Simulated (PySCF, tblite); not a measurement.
Isomers of C5H9O2Si (doublet state). Computed with GFN2-xTB (tblite): harmonic, unscaled wavenumbers at the GFN2-xTB geometry, gas phase. Errors from tens to a few hundred cm⁻¹ against measured bands are possible. Modes of hydrogen on silicon can be 10 to 20 % off. One conformer each. Open shells enter through the occupations alone, without spin polarisation, and single modes of such species can be off by tens of per cent.

Electronic energies: B3LYP/pcH-1 single points on the GFN2-xTB geometries (PySCF, gas phase).

```
                   SMILES  electronic energy, lowest = 0 (kcal/mol)
     C=C[C@]1(C)CO[SiH]O1                                       0.0
        C=CCCC(=O)O[SiH2]                                       7.8
C=C[C@@]1(C)[CH]O[SiH2]O1                                       4.9
     C=CC[CH]C(=O)O[SiH3]                                       6.6
```

Problem. How do GFN2-xTB zero-point energies change the relative energies?

Solution. 
| SMILES | ZPE (kcal/mol) | of it from modes above 1550 cm⁻¹ | electronic (kcal/mol) | with ZPE, lowest = 0 (kcal/mol) | lowest mode (cm⁻¹) | rings |
| --- | --- | --- | --- | --- | --- | --- |
| C=C[C@]1(C)CO[SiH]O1 | 81.8 | 40.4 | 0.0 | 0.0 | 20 | 1 |
| C=C[C@@]1(C)[CH]O[SiH2]O1 | 78.8 | 39.9 | 4.9 | 1.8 | 67 | 1 |
| C=CC[CH]C(=O)O[SiH3] | 76.0 | 40.8 | 6.6 | 0.8 | 8 | 0 |
| C=CCCC(=O)O[SiH2] | 78.8 | 42.1 | 7.8 | 4.7 | 17 | 0 |

The zero-point energies span 5.8 kcal/mol, from `C=CC[CH]C(=O)O[SiH3]` to `C=C[C@]1(C)CO[SiH]O1`. The lowest isomer stays, but the order above it changes.

Problem. And how do the electronic energies of GFN2-xTB itself compare?

Solution. `C=C[C@]1(C)CO[SiH]O1` 0.0; `C=C[C@@]1(C)[CH]O[SiH2]O1` 0.7; `C=CC[CH]C(=O)O[SiH3]` 21.9; `C=CCCC(=O)O[SiH2]` 22.2 kcal/mol, lowest = 0. Against the energies above, taken from the same isomer `C=C[C@]1(C)CO[SiH]O1`, the largest difference is 15.3 kcal/mol.

Wall time of the runs with 17 atoms in the input: PySCF (4 runs), 93 s to 3.1 min each. They ran on one thread of various Arm Neoverse processors. The times give a sense of scale. The hosts were shared with other jobs, which can slow a run.
